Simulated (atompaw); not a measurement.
PBEsol PAW (atompaw) dataset for curium, scalar-relativistic all-electron reference.

atompaw 4.2.0.5 input, output lines left out:

```
Cm 96
GGA-PBESOL scalarrelativistic loggrid 2001 logderivrange -6 5 276
7 7 6 5 0 0
7 0 1.5
7 1 0
6 2 1
5 3 7
0 0 0
c
c
c
c
c
v
v
c
c
c
c
v
v
c
c
c
v
c
c
2
3.00 2.30 2.90 1.70
n
n
y
0.35
n
custom polynom vanderbiltortho sinc
3 0 ultrasoft
1.65
2.35
2.00
3.00
3.00
3.00
```

Calculated quality:

```
Cutoffs needed                                           : 21 Ry and 40 Ry (the cutoffs (Ry, on a coarse ladder) from which the occupation-weighted sum of valence levels, in a spherical-Bessel basis at the reference potential, stays within 10 and 1 mRy of its value at 400 Ry)
Ghost test                                               : no extra level below or beside the all-electron valence levels (s, p, d, f tested) (spherical-Bessel basis up to 400 Ry, 20 bohr box)
Lowest eigenvalue of the overlap operator                : 0.39 (p channel)
Overlap eigenvalues printed by atompaw (projector basis) : 0.0316, 0.463, 0.512, 6.93, 182, 239
Share of each valence orbital outside the PAW sphere     : 6s 0 %, 7s 68 %, 6p 2 %, 7p 92 %, 6d 41 %
```

Generation and tests took about 10 s on one core of a shared server CPU.
